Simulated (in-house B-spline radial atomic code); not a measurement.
Ionisation energies with and without relativity, with size and susceptibility from the Dirac run. Dirac energy differences include first-order Breit, QED and recoil terms. NIST's values go from ground level to ground level; the uncertainty of those that are theory runs from under 0.1 % in few-electron ions to several per cent in heavy many-electron ones. Computed with a radial B-spline atomic code at the basis-set limit: non-relativistic Hartree-Fock and Dirac-Hartree-Fock, averages of the configuration (point nuclei without relativity, finite nuclei with it).

For ions that NIST doesn't list, the configuration is carried over from the isoelectronic series.

Some pairs differ by more than the removed electron.

```csv
ion,configuration,configuration after,ionisation non-relativistic (eV),ionisation Dirac Breit and QED (eV),tabulated value (eV),tabulated kind,radius at density 0.001 (bohr),diamagnetic susceptibility (10⁻⁶ cm³/mol)
P,[Ne] 3s2 3p3,[Ne] 3s2 3p2,8.844,8.830,10.48669,measured,4.272,-24.629
Co,[Ar] 3d7 4s2,[Ar] 3d8,6.198,6.640,7.88101,measured,4.502,-30.775
Xe,[Kr] 4d10 5s2 5p6,[Kr] 4d10 5s2 5p5,?,?,?,measured,?,?
Lu,[Xe] 4f14 5d1 6s2,[Xe] 4f14 6s2,?,?,?,measured,?,?
Tl,[Xe] 4f14 5d10 6s2 6p1,[Xe] 4f14 5d10 6s2,5.067,4.969,6.108287,measured,4.663,-56.591
Bi,[Xe] 4f14 5d10 6s2 6p3,[Xe] 4f14 5d10 6s2 6p2,7.357,7.351,7.285516,measured,4.804,-60.365
Am,[Rn] 5f7 7s2,[Rn] 5f7 7s1,4.245,4.997,5.97381,measured,5.292,-80.148
Bk,[Rn] 5f9 7s2,[Rn] 5f9 7s1,4.315,5.127,6.19785,measured,5.225,-77.085
Mt,[Rn] 5f14 6d7 7s2,[Rn] 5f14 6d6 7s2,?,?,-,-,?,?
Fl,[Rn] 5f14 6d10 7s2 7p2,[Rn] 5f14 6d10 7s2 7p1,5.887,6.228,-,-,4.819,-74.59
```

(1) Fill in the row of Xe.

(2) Fill in the row of Lu.

(3) Fill in the row of Mt.

## Answers

(1) ionisation non-relativistic (eV): 11.685; ionisation Dirac Breit and QED (eV): 11.668; tabulated value (eV): 12.12984; radius at density 0.001 (bohr): 4.414; diamagnetic susceptibility (10⁻⁶ cm³/mol): -48.469.

(2) ionisation non-relativistic (eV): 5.633; ionisation Dirac Breit and QED (eV): 4.356; tabulated value (eV): 5.425871; radius at density 0.001 (bohr): 5.158; diamagnetic susceptibility (10⁻⁶ cm³/mol): -60.695.

(3) ionisation non-relativistic (eV): 13.192; ionisation Dirac Breit and QED (eV): 8.934; radius at density 0.001 (bohr): 4.558; diamagnetic susceptibility (10⁻⁶ cm³/mol): -65.054.

Cost: 40 timed runs behind this took 0.04 to 2.5 s of wall time each (median 0.54 s), on one thread (processor not recorded).
